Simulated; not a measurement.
`OB[CH2][AlH2]` + H₂ → `CBO` + `[AlH3]` at 500 K and 1 bar (hydrogenolysis of a C–Al bond).

Program: an electronic-structure code. Geometries: PBE0-D4/def2-TZVP. ΔE: electronic, gas phase. CCSD(T)/CBS is the MP2 limit (def2-TZVPP, def2-QZVPP) plus CCSD(T) − MP2 in def2-TZVPP, frozen cores. This one scheme is used for every species. One conformer a species, not always the lowest.

| species | CCSD(T)/CBS energy (Eh) | H − E (kJ/mol) | S (J/(mol·K)) |
| --- | --- | --- | --- |
| `OB[CH2][AlH2]` | -383.69129 | 221.4 | 394.7 |
| H₂ | -1.17544 | 41.0 | 145.5 |
| `CBO` | -141.08489 | 198.4 | 313.3 |
| `[AlH3]` | -243.78045 | 68.7 | 232.2 |

H − E and S are ideal-gas, rigid-rotor, harmonic terms from PBE0-D4/def2-TZVP, for one conformer and one mirror image of each species. For small species the MP2-based limit differs from directly extrapolated CCSD(T) by up to some mEh (0.8 for H₂); such offsets cancel only in part. 1 Eh = 2625.50 kJ/mol, R = 8.31446 J/(mol·K).

Question: By hand: ΔE, ΔH, ΔS and ΔG.

Answer: ΔE = (-141.08489) + (-243.78045) − (-383.69129) − (-1.17544) = 0.00139 Eh = 3.6 kJ/mol. Δ(H − E) = 198.4 + 68.7 − 221.4 − 41.0 = 4.7, so ΔH = 8.3 kJ/mol. ΔS = 313.3 + 232.2 − 394.7 − 145.5 = 5.3 J/(mol·K). ΔG = 8.3 − 500 × (5.3)/1000 = 5.7 kJ/mol.

Question: By hand: the equilibrium constant, and the temperature at which ΔG would vanish if ΔH and ΔS stayed fixed.

Answer: log₁₀ K = −ΔG/(RT ln 10) = -0.6. ΔG = 0 at ΔH/ΔS = 1566 K, though so small a ΔH makes that figure unsure.

The number of gas molecules stays the same, so ΔS is small and ΔH decides. The sign of ΔG lies within the doubt. A doubt of 5 kJ/mol in ΔE shifts log₁₀ K by 0.5 here. Other conformers and mirror images would add mixing entropy, several J/(mol·K) or more a flexible species. These are equilibria of isolated gas molecules and say nothing of rates. Largest T1 diagnostic: 0.012 (customary marks: 0.02 for closed shells, 0.045 for open ones).

Wall-clock times of runs on species here (2 to 10 atoms): PBE0-D4/def2-TZVPP single point (4 runs), 0.05 to 3.6 s each; CCSD(T)/def2-QZVPP single point (2 runs), 0.15 to 4.9 s each; PBE0-D4/def2-TZVP relaxation (4 runs), 0.15 to 91 s each; CCSD(T)/def2-TZVPP single point (4 runs), 0.1 to 98 s each; MP2/def2-QZVPP single point (2 runs), 9 to 27 s each; PBE0-D4/def2-TZVP vibrational analysis (4 runs), 0.15 s to 2.6 min each. They ran on 2 threads of Arm Neoverse V1 (where recorded). Some hosts were shared with other jobs. The program was a development build.
